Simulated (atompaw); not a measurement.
# Building the PAW (atompaw) potential for arsenic (PBEsol, scalar-relativistic).

arsenic, PAW, made with atompaw 4.2.0.5 (PBEsol, scalar-relativistic). Core [Ar], reference 3d10 4s2 4p2.5 (charge +0.5). Waves: 4s (bound): rc 1.50 bohr; 4s channel at 0.05 Ry: rc 1.50 bohr; 4p (bound): rc 1.45 bohr; 4p channel at 2.95 Ry: rc 1.50 bohr; 3d (bound): rc 1.50 bohr; 3d channel at -2.6 Ry: rc 0.80 bohr. Local part: troulliermartins scheme with l = 3 at 0 Ry, radius 1.40 bohr. Core correction: smooth core density matched at 0.80 bohr. Augmentation charge: besselshape compensation charge, radius 1.20 bohr; PAW radius 1.50 bohr; waves and projectors: custom polynom2 7 10 vanderbiltortho.

All-electron outer shells of the reference configuration (PBEsol, scalar-relativistic, ld1.x):

```csv
shell,level (eV),outermost node (bohr),outermost maximum (bohr)
3p,-138.10,0.22,0.52
3d,-45.27,–,0.47
4s,-18.76,0.73,1.61
4p,-9.10,0.78,1.95
```

**Question.** Is a potential produced?

**Answer.** No. atompaw 4.2.0.5 stopped with "atompaw: The overlap operator has at least one negative eigenvalue!": the overlap operator built from these waves and projectors is not positive definite.

Timing: the atompaw run behind this lasted 2.5 s of wall time on one thread (processor not recorded).
